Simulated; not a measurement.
Two structures of C2H11NSSi, closed shell, reached by relaxing down either side of one saddle point (PBE0-D4/def2-TZVP). Energies are electronic, without zero-point energy. Program: an electronic-structure code. Basis: def2-TZVPP and def2-QZVPP. Cores are frozen in the correlated methods. Extrapolation: Hartree–Fock as exp(−7.88 √X), correlation as X^−2.97. First:

| atom | x (Å) | y (Å) | z (Å) |
| --- | --- | --- | --- |
| Si1 | -1.7316 | 0.5682 | -0.1574 |
| N2 | -0.2238 | -0.2390 | 0.1021 |
| C3 | 0.1365 | -0.6581 | 1.4403 |
| C4 | 0.2965 | -1.1180 | -0.9240 |
| H5 | -1.6910 | 1.1612 | -1.5185 |
| H6 | -1.8650 | 1.6151 | 0.8865 |
| H7 | -2.9284 | -0.3241 | -0.0777 |
| H8 | 1.2252 | 1.2570 | -0.0572 |
| S9 | 2.3658 | 1.9953 | -0.0771 |
| H10 | -0.2433 | 0.0533 | 2.1769 |
| H11 | -0.2573 | -1.6535 | 1.6910 |
| H12 | 1.2275 | -0.6959 | 1.5418 |
| H13 | -0.0824 | -2.1459 | -0.8303 |
| H14 | 0.0271 | -0.7465 | -1.9152 |
| H15 | 1.3904 | -1.1565 | -0.8663 |
| H16 | 2.3538 | 2.0875 | -1.4150 |

Second:

```xyz
16
angstrom
Si -1.0949 1.4571 -0.4439
N 0.6032 -0.3821 0.3689
C 0.0299 -0.9232 1.5844
C 0.7921 -1.3897 -0.6572
H -2.0560 2.4897 -0.9478
H -1.0603 1.6453 1.0269
H -1.6894 0.1543 -0.8369
H 1.4859 0.0695 0.5756
S 0.7238 1.9857 -1.4559
H -0.0262 -0.1457 2.3473
H -0.9885 -1.2651 1.3788
H 0.5981 -1.7739 1.9861
H -0.1852 -1.7680 -0.9684
H 1.2712 -0.9434 -1.5291
H 1.3938 -2.2433 -0.3149
H 0.2026 3.0332 -2.1138
```

Q: Which bonds change from the first to the second?

A: C₂H₉NSi (CN(C)[SiH3]) + H₂S → SiH₄S ([SiH3][SH]) + C₂H₇N (CNC); bonds formed: Si1–S9, N2–H8; bonds broken: Si1–N2, H8–S9.

Q: Give the saddle point's structure and its height above each. (Judge from chemistry; the value comes from the calculation.)

A: Computed: 14.48 kcal/mol above the first and 19.91 kcal/mol above the second (CCSD(T) at an estimated basis limit (MP2 extrapolated from triple and quadruple zeta, plus CCSD(T) − MP2 in triple zeta)).
Si1  (-1.293, 0.864, -0.217)
N2  (0.165, -0.206, 0.132)
C3  (0.181, -0.742, 1.495)
C4  (0.411, -1.217, -0.898)
H5  (-1.287, 1.345, -1.608)
H6  (-1.528, 1.818, 0.880)
H7  (-2.364, -0.186, -0.123)
H8  (0.908, 0.653, 0.042)
S9  (1.269, 2.429, -0.218)
H10  (0.150, 0.088, 2.203)
H11  (-0.676, -1.398, 1.667)
H12  (1.103, -1.305, 1.655)
H13  (-0.414, -1.930, -0.949)
H14  (0.520, -0.722, -1.863)
H15  (1.336, -1.751, -0.672)
H16  (1.518, 2.260, -1.527)
(Å)

No T1 diagnostic of these runs exceeds 0.011.

Labels in which every atom is bracketed show which atoms are joined, not bond orders.

For scale, one of the runs: CCSD(T)/def2-TZVPP, 331 basis functions, launched by `dft run in.yaml --threads 8 --pin off --events-out ev --progress --plain --max-ram 19148MiB`. The run took 6.9 min on 8 CPU threads of an Intel Xeon (shared host), with 14 GiB of host memory at its peak.
